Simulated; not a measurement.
Species: Sr3+. Configuration: [Ar] 3d10 4s1 4p6 (not the ground configuration). Calculated with a radial shooting solver on a logarithmic mesh with Libxc functionals: scalar-relativistic Kohn-Sham, r2SCAN, spin-polarised, spherical densities, finite nucleus; open shells are filled with parallel spins first (spin-orbit coupling, left out, can overturn this in heavy ions); meta-GGA in the generalised Kohn-Sham scheme; Fermi nuclear charge, rms radius 4.224 fm.

X-ray form factor f0, the Fourier transform of the density (f0(0) = 35):

sin(theta)/lambda (1/angstrom),f0 (electrons)
0.05,34.591
0.1,33.440
0.15,31.748
0.2,29.771
0.25,27.738
0.3,25.812
0.4,22.526
0.5,19.919
0.6,17.706
0.8,13.864
1,10.795
1.25,8.225
1.5,6.763
2,5.315

Timing: the run behind this took 0.13 s of wall time on one thread (processor not recorded).
